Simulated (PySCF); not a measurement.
## `CB(C)C1=C/C=C\C=C/C=C\1`, C10H13B

Molfile (atoms numbered from 1):
```
C10H13B
     RDKit          3D

 24 24  0  0  0  0  0  0  0  0999 V2000
   -2.4567   -1.4238   -0.6865 C   0  0  0  0  0  0  0  0  0  0  0  0
   -1.7560   -0.1146   -0.1633 B   0  0  0  0  0  0  0  0  0  0  0  0
   -2.5504    1.2435   -0.2505 C   0  0  0  0  0  0  0  0  0  0  0  0
   -0.3089   -0.1041    0.4556 C   0  0  0  0  0  0  0  0  0  0  0  0
    0.4065   -1.2515    0.5275 C   0  0  0  0  0  0  0  0  0  0  0  0
    1.7643   -1.4471    1.0390 C   0  0  0  0  0  0  0  0  0  0  0  0
    2.8758   -0.8095    0.6302 C   0  0  0  0  0  0  0  0  0  0  0  0
    2.9773    0.2572   -0.3699 C   0  0  0  0  0  0  0  0  0  0  0  0
    2.2902    1.4119   -0.3835 C   0  0  0  0  0  0  0  0  0  0  0  0
    1.3035    1.8454    0.6117 C   0  0  0  0  0  0  0  0  0  0  0  0
    0.2080    1.1751    0.9958 C   0  0  0  0  0  0  0  0  0  0  0  0
   -3.4787   -1.4847   -0.2730 H   0  0  0  0  0  0  0  0  0  0  0  0
   -1.9498   -2.3800   -0.4958 H   0  0  0  0  0  0  0  0  0  0  0  0
   -2.5970   -1.3281   -1.7787 H   0  0  0  0  0  0  0  0  0  0  0  0
   -1.9097    2.1014   -0.5099 H   0  0  0  0  0  0  0  0  0  0  0  0
   -2.9379    1.4617    0.7645 H   0  0  0  0  0  0  0  0  0  0  0  0
   -3.4198    1.2180   -0.9240 H   0  0  0  0  0  0  0  0  0  0  0  0
   -0.0843   -2.1757    0.1967 H   0  0  0  0  0  0  0  0  0  0  0  0
    1.8920   -2.2900    1.7300 H   0  0  0  0  0  0  0  0  0  0  0  0
    3.8335   -1.1735    1.0235 H   0  0  0  0  0  0  0  0  0  0  0  0
    3.7571    0.1185   -1.1291 H   0  0  0  0  0  0  0  0  0  0  0  0
    2.5526    2.1471   -1.1547 H   0  0  0  0  0  0  0  0  0  0  0  0
    1.4740    2.8401    1.0434 H   0  0  0  0  0  0  0  0  0  0  0  0
   -0.4419    1.6659    1.7316 H   0  0  0  0  0  0  0  0  0  0  0  0
  1  2  1  0
  2  3  1  0
  2  4  1  0
  4  5  2  0
  5  6  1  0
  6  7  2  0
  7  8  1  0
  8  9  2  0
  9 10  1  0
 10 11  2  0
 11  4  1  0
  1 12  1  0
  1 13  1  0
  1 14  1  0
  3 15  1  0
  3 16  1  0
  3 17  1  0
  5 18  1  0
  6 19  1  0
  7 20  1  0
  8 21  1  0
  9 22  1  0
 10 23  1  0
 11 24  1  0
M  END
```

Method used: quadratic response CAM-B3LYP/def2-SVPD first hyperpolarisability, Taylor convention, gas phase (PySCF). Geometry: PBE0-D3(BJ)/def2-SVP.

Problem. What is the first hyperpolarisability, and how does it disperse?

Solution. In au, Taylor convention; the vector part is βᵢ = ⅓ Σⱼ (βᵢⱼⱼ + βⱼᵢⱼ + βⱼⱼᵢ); β∥ is 3/5 of the vector part along the dipole, the dipole points from − to +:
```
                   process  λ (nm)  β vector norm     β∥  β HRS  depolarisation ratio
           static β(0;0,0)       ∞          408.4  223.2  184.4                  3.91
second harmonic β(−2ω;ω,ω)    1907          456.1  249.0  204.6                  3.98
         Pockels β(−ω;ω,0)    1907          423.3  231.3      –                     –
second harmonic β(−2ω;ω,ω)    1064          606.6  330.3  268.3                  4.14
         Pockels β(−ω;ω,0)    1064          459.8  251.0      –                     –
```

Problem. Which lowest excitations, dipole and polarisabilities go with it?

Solution. S1 3.61 eV (f = 0.014); S2 5.01 eV (f = 0.008); S3 5.34 eV (f = 0.171); dipole 0.49 D; isotropic α 132.6 au static, 133.2 au at 1907 nm, 134.4 au at 1064 nm, 134.8 au at 953.5 nm, 140.5 au at 532 nm.

The PySCF run behind this (24 atoms in its input) took 2.9 min on one thread of Arm Neoverse V1, with a peak memory of 1.6 GiB. The host was shared with other jobs, which can slow a run.
